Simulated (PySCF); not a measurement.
## MCs for M along the sixth-period p block

r²SCAN with double-zeta basis sets in PySCF, for the lowest determinant that a PBE0 search found; no spin–orbit coupling. De refers to high-spin ground-configuration atoms. A positive dipole means M(−)Cs(+).

| M | basis | state (unpaired electrons) | Re (Å) | ωe (cm⁻¹) | De (eV) | μ (D) |
| --- | --- | --- | --- | --- | --- | --- |
| Pb | def2-SVP | quartet (σ ↑, π ↑↑) | 3.642 | 74.7 | 1.47 | 10.81 |
| Bi | def2-SVP | triplet (π ↑↑) | 3.774 | 75.2 | 1.04 | 9.58 |
| At | def2-SVP | singlet (closed shell) | 3.494 | 99.6 | 3.34 | 12.12 |

The shortest bond is that of CsAt (3.494 Å), the longest that of CsBi (3.774 Å). CsAt is bound most strongly (3.34 eV) and CsBi least (1.04 eV).

The state changes along the series, so neighbouring rows are not always alike in their bonding.

Spin–orbit coupling is left out, which matters for elements this heavy, above all for dissociation energies. States were picked by a PBE0 search and need not be the measured ground states.
